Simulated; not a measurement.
Es64+, 35 electrons, occupied as [Ar] 3d10 4s2 4p5.

All-electron calculation, scalar-relativistic Kohn-Sham, LB94 model potential, spin-polarised, spherical densities, finite nucleus; open shells are filled with parallel spins first (spin-orbit coupling, left out, can overturn this in heavy ions); Fermi nuclear charge, rms radius 5.85 fm (estimated from 0.836 A^(1/3) + 0.57 fm). Program: a radial shooting solver on a logarithmic mesh with Libxc functionals.

Energy parts (eV):
kinetic: 1022542.79
electron-nucleus: -1970104.29
Hartree: 133931.83
(The LB94 potential has no energy functional, so no total or exchange-correlation energy is given.)

Orbitals (lengths in bohr, moments of r in powers of bohr):
orbital	occ.	eigenvalue (eV)	<r>	<1/r>	<r^2>
1s up	1	-143397.8	0.01218	141.0	0.0002107
1s down	1	-143397.6	0.01218	141.0	0.0002107
2s up	1	-30822.25	0.05100	33.34	0.003106
2s down	1	-30821.19	0.05101	33.34	0.003107
2p up	3	-25661.84	0.04856	26.64	0.002895
2p down	3	-25660.43	0.04856	26.64	0.002895
3s up	1	-10749.41	0.1303	12.36	0.01945
3s down	1	-10748.61	0.1304	12.36	0.01946
3p up	3	-9325.235	0.1354	10.52	0.02125
3p down	3	-9324.652	0.1354	10.52	0.02126
3d up	5	-8266.531	0.1230	9.675	0.01758
3d down	5	-8266.009	0.1230	9.674	0.01758
4s up	1	-5195.590	0.2594	5.991	0.07581
4s down	1	-5193.829	0.2592	5.998	0.07572
4p up	3	-4668.384	0.2740	5.295	0.08508
4p down	2	-4665.955	0.2738	5.301	0.08499

The highest occupied level is 4p down at -4666.0 eV. Summed over all electrons, <r^2> = 0.9430 bohr^2, which gives a Langevin (diamagnetic) susceptibility term of -0.747 x 10^-6 cm^3/mol. The density falls to 0.001 e/bohr^3 at r = 0.72 bohr. The electron density at the nucleus is 1.259e+07 e/bohr^3 (large components only). Spin moment in Bohr magnetons: 1.

Cost: the run behind this took 0.21 s (wall time) on one thread (processor not recorded).
